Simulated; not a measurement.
The numbers below are computed, except where a source is named.
Species: Ds. Configuration: [Rn] 5f14 6d9 7s1 (a chosen configuration; the ground configuration is not known). Code: a radial shooting solver on a logarithmic mesh with Libxc functionals. Model: scalar-relativistic Kohn-Sham, PBE, spin-polarised, spherical densities, finite nucleus; open shells are filled with parallel spins first (spin-orbit coupling, left out, can overturn this in heavy ions); Fermi nuclear charge, rms radius 6.05 fm (estimated from 0.836 A^(1/3) + 0.57 fm).

Normalised radial functions P(r) = r R(r), r in bohr:

```
   r/bohr * 6p up (the largest magnitude, 1.08, reaches the edge; | marks zero)
 0.002559                             |*
 0.004102                             |*
 0.006577                             | *
  0.01046                             |   *
  0.01677                             |    *
  0.02688                             |    *
   0.0431                             |*
  0.06855                       *     |
   0.1099                        *    |
   0.1762                             |        *
   0.2802                             |  *
   0.4492              *              |
   0.7202                             |        *
    1.155                             |                          *
    1.836                             |            *
    2.944                             | *
     4.72                             *
    7.507                             *
```

6p up: eigenvalue -52.883 eV, 4 radial nodes at r = 0.0465, 0.132, 0.295, 0.636 bohr, <r> = 1.23 bohr, 90 % of the charge inside 1.76 bohr.

Cost: the run behind this took 0.5 s (wall time) on one thread (processor not recorded).
